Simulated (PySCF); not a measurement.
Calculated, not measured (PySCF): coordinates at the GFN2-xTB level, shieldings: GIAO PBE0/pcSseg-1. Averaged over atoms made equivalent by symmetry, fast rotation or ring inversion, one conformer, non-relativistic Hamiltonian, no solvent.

Chemical shifts δ = σref − σ; 1H and 13C vs TMS, all at this level. Shifts are as computed. Against solution values, carbons near 30 ppm lie about +3 ppm off and those near 130 ppm about +5 ppm. Of 1211 compounds with measured shifts, 218 miss one by over three times the rms of a fit or turn the order of signals round; such compounds aren't used in these exercises. OH and NH positions are gas-phase values without hydrogen bonding to other molecules.

Question: Order these molecules by the shift of their most deshielded carbon-bound hydrogen, lowest δ first.
A. FC(F)c1coc([SiH3])c1
B. CC(C)(C)c1cc(F)cnn1
C. C=C1CC(C)(C)C1=C
D. FC(F)OC1CCCCC1
E. C[C@@H]1C[SiH2][C@H]2[SiH2]O[SiH2][C@H]21
F. CCn1nc(F)cc1C1CC1

Answer: E (1.45 ppm, hydrogen on an sp3 CH in a ring), F (5.16 ppm, hydrogen on an aromatic CH), C (5.80 ppm, hydrogen on a terminal =CH2 carbon), D (6.49 ppm, hydrogen on an sp3 CH bonded to 2 F and O), A (8.37 ppm, hydrogen on an aromatic CH next to the ring oxygen), B (9.51 ppm, hydrogen on an aromatic CH next to a ring nitrogen).

Question: Order these molecules by the shift of their most deshielded carbon, lowest δ first.
A. C[C@@H]1C[SiH2][C@H]2[SiH2]O[SiH2][C@H]21
B. CCn1nc(F)cc1C1CC1
C. C=C1CC(C)(C)C1=C
D. FC(F)OC1CCCCC1
E. Cc1c[nH]c(F)p1
F. FC(F)c1coc([SiH3])c1

Answer: A (43.2 ppm, sp3 CH bonded to Si), D (122.6 ppm, sp3 CH bonded to 2 F and O), F (154.8 ppm, aromatic CH next to the ring oxygen), C (165.8 ppm, fully substituted alkene carbon), B (172.2 ppm, aromatic carbon bearing fluorine), E (195.4 ppm, aromatic carbon bearing fluorine).

Question: How many 13C and 1H signals does each give (equivalence by symmetry and fast rotation, but not about amide C–N or C=N bonds)? `Cc1c[nH]c(F)p1`, `FC(F)OC1CCCCC1`, `C=C1CC(C)(C)C1=C`, `C[C@@H]1C[SiH2][C@H]2[SiH2]O[SiH2][C@H]21`, `FC(F)c1coc([SiH3])c1`, `CCn1nc(F)cc1C1CC1`, `CC(C)(C)c1cc(F)cnn1`

Answer: Cc1c[nH]c(F)p1: 4 C, 3 H; FC(F)OC1CCCCC1: 5 C, 8 H; C=C1CC(C)(C)C1=C: 7 C, 6 H; C[C@@H]1C[SiH2][C@H]2[SiH2]O[SiH2][C@H]21: 5 C, 12 H; FC(F)c1coc([SiH3])c1: 5 C, 4 H; CCn1nc(F)cc1C1CC1: 7 C, 6 H; CC(C)(C)c1cc(F)cnn1: 6 C, 3 H.

Time and hardware: 7 timed runs behind this (PBE0/pcSseg-1 NMR shielding; inputs of 12 to 23 atoms) needed 25 s to 3.2 min of wall time each (median 58 s), on one thread of various Arm Neoverse and Intel Xeon processors (where recorded). Some hosts were shared, so the times are rough.
